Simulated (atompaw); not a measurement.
PBE PAW (atompaw) dataset for Am (Z = 95), scalar-relativistic all-electron reference.

- Element: americium (Am)
- Generator: atompaw 4.2.0.5
- Type: PAW
- Functional: PBE
- Relativity: scalar-relativistic
- Frozen core: [Rn] 5f6
- Valence charge: 3
- Reference configuration: 6d1 7s1.5 7p0 (charge +0.5)
- Partial waves: 7s (bound): rc 3.00 bohr; 7s channel at 3.7 Ry: rc 3.00 bohr; 7p (bound, empty): rc 3.00 bohr; 7p channel at 2.35 Ry: rc 3.00 bohr; 6d (bound): rc 3.00 bohr; 6d channel at 0.7 Ry: rc 3.00 bohr
- Local potential: bessel scheme, radius 2.40 bohr
- Core correction: smooth core density matched at 1.55 bohr
- Augmentation charge: gaussian compensation charge, radius 2.45 bohr; PAW radius 3.00 bohr; waves and projectors: custom polynom2 7 10 vanderbiltortho

- Cutoffs needed: 10 Ry and 21 Ry (the cutoffs (Ry, on a coarse ladder) from which the occupation-weighted sum of valence levels, in a spherical-Bessel basis at the reference potential, stays within 10 and 1 mRy of its value at 400 Ry)
- Ghost test: ghost state, extra bound levels that the all-electron valence spectrum of the same l lacks: p at -13.6 eV; a true bound ghost makes a file unfit for plane-wave use (spherical-Bessel basis up to 400 Ry, 20 bohr box)
- Lowest eigenvalue of the overlap operator: 0.55 (p channel)
- Overlap eigenvalues printed by atompaw (projector basis): 0.113, 0.194, 0.272, 9.47, 221, 957
- Share of each valence orbital outside the PAW sphere: 7s 71 %, 7p 93 %, 6d 42 %

Time and hardware: the atompaw run behind this needed 13 s of wall time on one thread (processor not recorded).
